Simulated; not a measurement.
Reaction (ligand exchange at the Si–C bond): `C=C(C)[SiH2]F` + `O[SiH2]O` → `O[SiH2]O[SiH2]F` + `C=CC`

Calculated with an electronic-structure code (gas phase, PBE0-D4/def2-TZVP geometries, no zero-point term in ΔE). CBS: MP2 limit from def2 TZ/QZ plus the TZ coupled-cluster correction, frozen cores. One conformer a species, not always the lowest.

```
          species  HF/CBS(def2) energy (Eh)
  `C=C(C)[SiH2]F`                -506.22451
       `O[SiH2]O`                -441.19273
`O[SiH2]O[SiH2]F`                -830.34920
           `C=CC`                -117.12623
```

Q: Work out ΔE.

A: ΔE = (-830.34920) + (-117.12623) − (-506.22451) − (-441.19273) = -0.05819 Eh = -1.58 eV. CCSD(T)/CBS gives -1.31 eV.

Largest T1 diagnostic among the species: 0.012.

From PBE to PBE0 (25 % exact exchange), in def2-TZVPP and without D4, ΔE moves by −0.07 eV. In def2-TZVPP, CCSD(T) changes the Hartree–Fock value by +0.25 eV (the triples alone add +0.04 eV) and MP2 changes it by +0.26 eV.

Wall-clock times of runs on species here: CCSD(T)/def2-TZVPP single point (4 runs), 11 s to 2.5 min each. They ran on 2 to 4 threads of Arm Neoverse V1 or Arm Neoverse V2 (where recorded). Some shared hosts; development build.
